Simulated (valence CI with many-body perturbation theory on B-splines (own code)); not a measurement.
The numbers below are computed, except where a source is named.
# Basis-set convergence for Og¹¹²⁺

Method: configuration interaction combined with many-body perturbation theory (CI+MBPT): four valence electrons over a frozen Dirac-Fock core [He], radial functions for each j: 9 s, 9 p, 8 d, 6 f, 3 g, 1 h, with the one-electron correlation potential Σ1, the two-electron term Σ2, the three-electron term Σ3, Breit, model QED; selected CI, second order for the rest, scaled by the run's own slope (own B-spline code, finite nucleus).

The last digits are not significant, and no measured levels were compared; by estimate large intervals hold to a few tenths of a per cent, small ones and those within an open d or f shell to about a per cent. The start configuration was taken from a lighter ion of the sequence.

The reference run has the lowest level (2s^2 2p1/2^2) J=0 and an ionisation energy of 61401.9 eV. Its largest variational space holds 19999 state functions.

Levels are named by their leading jj configuration (3d3/2^4 stands for four electrons in 3d with j = 3/2), which in mixed levels can hold well under half, so a name can repeat and another be missing. Letters in brackets count levels of one name in rising energy.

Changed runs:
A. basis 6 s, 6 p, 5 d, 3 f, 1 g
B. basis 5 s, 5 p, 4 d, 2 f

Excitation energies of the reference run in eV, and shifts in cm⁻¹:

```
                     Level  Reference      A      B
    (2s^2 2p1/2 2p3/2) J=1      15253  +2617  +3202
    (2s^2 2p1/2 2p3/2) J=2      15258  +3027  +3972
    (2s 2p1/2^2 2p3/2) J=2      15687  +2335  +2397
    (2s 2p1/2^2 2p3/2) J=1      15871  +2247  +2406
        (2s^2 2p3/2^2) J=2      30698  +4122  +4901
        (2s^2 2p3/2^2) J=0      30831  +3811  +4544
(2s 2p1/2 2p3/2^2) J=2 [a]      30947  +3731  +3851
    (2s 2p1/2 2p3/2^2) J=3      30974  +5162  +5907
    (2s 2p1/2 2p3/2^2) J=0      31163  +3061  +3133
(2s 2p1/2 2p3/2^2) J=2 [b]      31191  +4586  +5391
(2s 2p1/2 2p3/2^2) J=1 [a]      31197  +4535  +4973
(2s 2p1/2 2p3/2^2) J=1 [b]      31199  +4609  +5081
    Ionisation energy (eV)    61401.9  +0.39  +0.43
```

Cost: 3 timed runs behind this needed 4.8 to 17 s of wall time each, on one thread of Arm Neoverse V1. The hosts were shared, so the times are rough.
